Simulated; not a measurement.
Input file for C$_{2}$H$_{8}$MoN$_{2}$, SMILES `[CH3][Mo]([CH3])(=[NH])=[NH]`:

```yaml
crystal:
  periodic: [false, false, false]
  atoms:
    - {symbol: C, position_ang: [-1.832442, 0.410392, -0.471057]}
    - {symbol: Mo, position_ang: [0.242662, 0.090078, -0.258747]}
    - {symbol: C, position_ang: [0.824999, -0.804599, 1.561756]}
    - {symbol: N, position_ang: [0.732760, -0.967127, -1.531006]}
    - {symbol: N, position_ang: [1.012264, 1.631983, -0.342749]}
    - {symbol: H, position_ang: [-2.164852, 1.064000, 0.342727]}
    - {symbol: H, position_ang: [-2.105104, 0.874320, -1.420311]}
    - {symbol: H, position_ang: [-2.339606, -0.557916, -0.399663]}
    - {symbol: H, position_ang: [0.498253, -0.156952, 2.382659]}
    - {symbol: H, position_ang: [1.902593, -0.953443, 1.647191]}
    - {symbol: H, position_ang: [0.332422, -1.779791, 1.640261]}
    - {symbol: H, position_ang: [1.271467, -1.177208, -2.360550]}
    - {symbol: H, position_ang: [1.644983, 2.291265, -0.775814]}
basis:
  gaussian: {orbitals: def2-SVP}
correlation: {method: ccsd_t}
```

```sh
$ dft run in.yaml --threads 4 --pin off --events-out ev --progress --plain --max-ram 11315MiB
```

Output of the program, abridged:

```
Functional definition: HF
1333 factors; integrals over basis functions are off by at most 1.1e-3 eV
mean field evaluation 1: about -6974.2753 eV, gradient 5.9e1 eV
mean field evaluation 2: about -6974.4760 eV, gradient 5.9e1 eV
mean field evaluation 4: about -6981.7116 eV, gradient 1.2e1 eV
mean field evaluation 8: about -6982.0926 eV, gradient 5.0e-1 eV
mean field -6982.09490841 eV, -256.5872552503 hartree, gradient 2.2e-6 eV, S^2 0.000000; 0 other end points of the search recorded, 0 dependent functions left out; unrestricted orbitals would lower it
4 core orbitals not correlated: weight in the atoms' cores, before any rotation towards them, 1.000 or more for the frozen orbitals, at most 0.000 for the correlated occupied ones
reference -6982.09490841 eV, -256.5872552503 hartree; 20, 20 occupied and 103, 103 virtual orbitals, 1333 factors
second order -29.98657431 eV of doubles, -0.00000000 eV of singles
cycle   1  -27.27771806 eV  change     2.7e0 eV  update   2.8e-1
cycle   2  -28.82897135 eV  change    -1.6e0 eV  update   1.8e-1
cycle   3  -29.22642900 eV  change   -4.0e-1 eV  update   3.8e-2
cycle   4  -29.24428897 eV  change   -1.8e-2 eV  update   1.7e-2
cycle   5  -29.24745913 eV  change   -3.2e-3 eV  update   5.3e-3
cycle   6  -29.25008678 eV  change   -2.6e-3 eV  update   2.4e-3
cycle   7  -29.24759153 eV  change    2.5e-3 eV  update   1.2e-3
cycle   8  -29.24747108 eV  change    1.2e-4 eV  update   4.0e-4
cycle   9  -29.24775782 eV  change   -2.9e-4 eV  update   1.5e-4
cycle  10  -29.24758857 eV  change    1.7e-4 eV  update   5.4e-5
cycle  11  -29.24751608 eV  change    7.2e-5 eV  update   2.3e-5
cycle  12  -29.24752750 eV  change   -1.1e-5 eV  update   8.9e-6
perturbative correction -1.57133684 eV, -0.0577455638 hartree
Total energy: -7012.91377276 eV, -257.7198276251 hartree
```

It took 7.5 s on 4 threads of an Intel Xeon 6975P-C on a shared host, with 1 GiB of host memory at the peak.

Correlation energy per correlated electron: -0.770 eV. T1 diagnostic: 0.0211.
